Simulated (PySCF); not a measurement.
Field gradients from PBE0/pcSseg-1 densities (PySCF, non-relativistic) at GFN2-xTB geometries, isolated species, one conformer each; χzz is the principal value of largest magnitude, with Q(14N) = 0.02044 b, Q(17O) = −0.0256 b. GFN2-xTB bond lengths can be off by several hundredths of an ångström, more for odd bonds, and the gradients follow them. A larger basis could move these couplings by a tenth or more.

Question: These 14N couplings (χzz in MHz, η) are listed in rising order: (-6.304, 0.07); (-5.552, 0.03); (-5.143, 0.56); (-4.904, 0.43); (-4.700, 0.05); (-2.853, 0.29). Assign them to: N1 (nitrile nitrogen) in `[N:1]#[C:2][CH2:3]/[CH:4]=[N:5]\[SiH3:6]`; N5 (secondary amine nitrogen) in `[N:1]#[C:2][SiH:3]1[CH2:4][NH:5][CH2:6]1`; N10 (pyridine-type nitrogen) in `[CH3:1][c:2]1[cH:3][n:4][n:5]([CH:6]2[CH2:7][CH2:8][CH2:9]2)[n:10]1`; N6 (cyano nitrogen) in `[CH2:1]=[CH:2][Si@@H:3]([NH2:4])[C:5]#[N:6]`; N7 (pyrrole-type nitrogen) in `[CH3:1][CH2:2][c:3]1[cH:4][n:5][n:6][n:7]1[CH:8]1[CH2:9][CH2:10]1`; N4 (pyridine-type nitrogen) in `[SiH3:1][c:2]1[cH:3][n:4][nH:5][cH:6]1`.

Answer: -6.304 MHz, η 0.07: N5 (secondary amine nitrogen) in `[N:1]#[C:2][SiH:3]1[CH2:4][NH:5][CH2:6]1`; -5.552 MHz, η 0.03: N6 (cyano nitrogen) in `[CH2:1]=[CH:2][Si@@H:3]([NH2:4])[C:5]#[N:6]`; -5.143 MHz, η 0.56: N4 (pyridine-type nitrogen) in `[SiH3:1][c:2]1[cH:3][n:4][nH:5][cH:6]1`; -4.904 MHz, η 0.43: N10 (pyridine-type nitrogen) in `[CH3:1][c:2]1[cH:3][n:4][n:5]([CH:6]2[CH2:7][CH2:8][CH2:9]2)[n:10]1`; -4.700 MHz, η 0.05: N1 (nitrile nitrogen) in `[N:1]#[C:2][CH2:3]/[CH:4]=[N:5]\[SiH3:6]`; -2.853 MHz, η 0.29: N7 (pyrrole-type nitrogen) in `[CH3:1][CH2:2][c:3]1[cH:4][n:5][n:6][n:7]1[CH:8]1[CH2:9][CH2:10]1`.

Question: Rank these 17O sites by the size of the quadrupole coupling, smallest first.
A. The ether oxygen of `N#C/C=C(\C#N)OC(F)(F)F`
B. The siloxane oxygen of `C[SiH2]O[SiH2]CCl`
C. O4 (sulfonyl oxygen) in `[CH3:1][N:2]([S:3](=[O:4])(=[O:5])[F:6])[S:7](=[O:8])(=[O:9])[C:10]([F:11])([F:12])[F:13]`

Answer: B (6.652 MHz), C (7.697 MHz), A (11.86 MHz).

All sites together:

```tsv
nucleus	site	Vzz (au)	η	χzz (MHz)
14N	N1 (nitrile nitrogen) in [N:1]#[C:2][CH2:3]/[CH:4]=[N:5]\[SiH3:6]	-0.979	0.05	-4.700
14N	N5 (secondary amine nitrogen) in [N:1]#[C:2][SiH:3]1[CH2:4][NH:5][CH2:6]1	-1.313	0.07	-6.304
14N	N10 (pyridine-type nitrogen) in [CH3:1][c:2]1[cH:3][n:4][n:5]([CH:6]2[CH2:7][CH2:8][CH2:9]2)[n:10]1	-1.021	0.43	-4.904
14N	N6 (cyano nitrogen) in [CH2:1]=[CH:2][Si@@H:3]([NH2:4])[C:5]#[N:6]	-1.156	0.03	-5.552
14N	N7 (pyrrole-type nitrogen) in [CH3:1][CH2:2][c:3]1[cH:4][n:5][n:6][n:7]1[CH:8]1[CH2:9][CH2:10]1	-0.594	0.29	-2.853
14N	N4 (pyridine-type nitrogen) in [SiH3:1][c:2]1[cH:3][n:4][nH:5][cH:6]1	-1.071	0.56	-5.143
17O	the ether oxygen of N#C/C=C(\C#N)OC(F)(F)F	1.972	0.61	-11.86
17O	O4 (sulfonyl oxygen) in [CH3:1][N:2]([S:3](=[O:4])(=[O:5])[F:6])[S:7](=[O:8])(=[O:9])[C:10]([F:11])([F:12])[F:13]	1.280	0.10	-7.697
17O	the siloxane oxygen of C[SiH2]O[SiH2]CCl	1.106	0.08	-6.652
```

Cost: 9 timed runs behind this (PBE0/pcSseg-1 NMR shielding; inputs of 12 to 21 atoms) took 15 s to 2.6 min of wall time each (median 38 s), on one thread of various Arm Neoverse and Intel Xeon processors (where recorded). Some hosts were shared, so the times are rough.
